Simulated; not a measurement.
**Nudged elastic band run: C2H7Al2Cl**

input.yaml

```yaml
crystal:
  periodic: [false, false, false]
  atoms:
    - { symbol: C, position_ang: [-1.671614, 0.143751, 1.108369] }
    - { symbol: Al, position_ang: [0.059354, 0.018212, 0.154026] }
    - { symbol: Al, position_ang: [1.946883, 1.779686, 0.011875] }
    - { symbol: C, position_ang: [0.281587, -1.707264, -0.846979] }
    - { symbol: Cl, position_ang: [-0.525086, -0.887874, -2.440221] }
    - { symbol: H, position_ang: [-1.962668, 1.172806, 1.349794] }
    - { symbol: H, position_ang: [-1.632214, -0.420973, 2.052672] }
    - { symbol: H, position_ang: [-2.466732, -0.30217, 0.493915] }
    - { symbol: H, position_ang: [1.959064, 2.986863, -1.065458] }
    - { symbol: H, position_ang: [3.211301, 1.769177, 1.027094] }
    - { symbol: H, position_ang: [1.255528, -2.058934, -1.193783] }
    - { symbol: H, position_ang: [-0.378404, -2.54838, -0.617205] }
basis:
  gaussian: { orbitals: "6-31G" }
hamiltonian:
  xc: r2scan
  dispersion: d4
neb:
  order_check: false
  images: 9
  f_tol: 0.03
  max_iterations: 21
  initial_path: idpp
  final_atoms:
    - { symbol: C, position_ang: [-1.62567057, 0.04527951, 1.24796506] }
    - { symbol: Al, position_ang: [0.04908699, -0.00871627, 0.19703454] }
    - { symbol: Al, position_ang: [1.96112795, 1.74481926, 0.0022474] }
    - { symbol: C, position_ang: [0.22491335, -1.62652685, -0.97725693] }
    - { symbol: Cl, position_ang: [-0.599326, -0.5602783, -2.42160599] }
    - { symbol: H, position_ang: [-1.90193755, 1.06112681, 1.55552998] }
    - { symbol: H, position_ang: [-1.52653147, -0.56133764, 2.16203593] }
    - { symbol: H, position_ang: [-2.45617107, -0.37743646, 0.66476781] }
    - { symbol: H, position_ang: [3.24797723, 1.49122058, -0.94634841] }
    - { symbol: H, position_ang: [1.9712053, 3.14863329, 0.80779948] }
    - { symbol: H, position_ang: [1.18439854, -1.93506506, -1.39719105] }
    - { symbol: H, position_ang: [-0.45207371, -2.47681887, -0.8608788] }
```

Launched with:

```bash
$ dft run input.yaml --threads 1 --pin off --max-ram 2048MiB --backend cpu --events-out ev --progress --plain --runs-dir out
```

Output, in part (warnings, iteration lines, the closing report on the highest movable image, with atoms numbered from 0):

```
NEB end point (image 0): max|allowed force component| = 1.814e-2 eV/Å (the criterion of neb.relax_end_points is 1.000e-2)
NEB end point (image 10): max|allowed force component| = 1.025e-2 eV/Å (the criterion of neb.relax_end_points is 1.000e-2)
NEB iter   1: max|band force component| = 6.927e-1 eV/Å  barrier→ = 0.0969 eV  barrier← = 0.0584 eV  Δτ_max = 0.2000 Å  (272 SCF iters)
NEB iter   2: max|band force component| = 2.549e-1 eV/Å  barrier→ = 0.0561 eV  barrier← = 0.0175 eV  CI = image 7  Δτ_max = 0.0983 Å  (248 SCF iters)
NEB iter   3: max|band force component| = 6.410e-2 eV/Å  barrier→ = 0.0386 eV  barrier← = 0.0001 eV  CI = image 9  Δτ_max = 0.0183 Å  (224 SCF iters)
NEB iter   4: max|band force component| = 1.121e-2 eV/Å  barrier→ = 0.0386 eV  barrier← = 0.0001 eV  CI = image 9  Δτ_max = 0.0000 Å  (431 SCF iters)
Total energy: -27897.65400307 eV, -1025.2198749039 hartree
Atom 0 at    -1.260140    -0.347684     1.574684 Å, force    -0.005215    -0.002214     0.001853 eV/Å
Atom 1 at     0.096537    -0.054926     0.166048 Å, force     0.002200     0.003304     0.000941 eV/Å
Atom 2 at     1.943577     1.767444    -0.013770 Å, force     0.002702     0.001736    -0.001465 eV/Å
Atom 3 at    -0.067203    -1.305821    -1.394592 Å, force     0.000820    -0.003583    -0.002328 eV/Å
Atom 4 at    -1.212523     0.054013    -2.252760 Å, force    -0.001926    -0.000359     0.001337 eV/Å
Atom 5 at    -1.422185     0.537593     2.201035 Å, force     0.000166     0.000945    -0.000600 eV/Å
Atom 6 at    -0.951879    -1.169500     2.239718 Å, force    -0.000156     0.000293     0.000274 eV/Å
Atom 7 at    -2.221979    -0.634466     1.127038 Å, force     0.000418     0.000432    -0.000302 eV/Å
Atom 8 at     2.813613     1.963086    -1.364139 Å, force    -0.001194     0.001413     0.000283 eV/Å
Atom 9 at     2.322606     2.774864     1.194984 Å, force     0.000761    -0.002420     0.000178 eV/Å
Atom 10 at     0.745069    -1.450691    -2.109569 Å, force     0.001136     0.000122    -0.000332 eV/Å
Atom 11 at    -0.708494    -2.189012    -1.334578 Å, force     0.000288     0.000332     0.000163 eV/Å
Dipole moment:     0.109135    -0.434487     0.261392 e Å
```

The run converged. The top lies less than 8 meV above the higher end, about what the thresholds resolve: that end is a shoulder or a very shallow well. A vibrational analysis at the climbing image gives one clearly imaginary mode, 71i cm⁻¹: a first-order saddle point. Limits of this set-up: no polarisation functions.

Final band (atoms are numbered from 1 in the order of the input):

```
image  path coordinate (Å)  energy (eV)  dihedral C4–Al2–Al3–H9 (°)
    0                 0.00        0.000                          94
    1                 0.31        0.000                          84
    2                 0.62        0.003                          74
    3                 0.93        0.008                          64
    4                 1.24        0.014                          54
    5                 1.55        0.021                          44
    6                 1.86        0.027                          35
    7                 2.17        0.033                          25
    8                 2.48        0.037                          15
    9                 2.79        0.039                           5
   10                 3.07        0.039                          -3
```

Run time: 5.2 min on 1 CPU thread of a shared host.
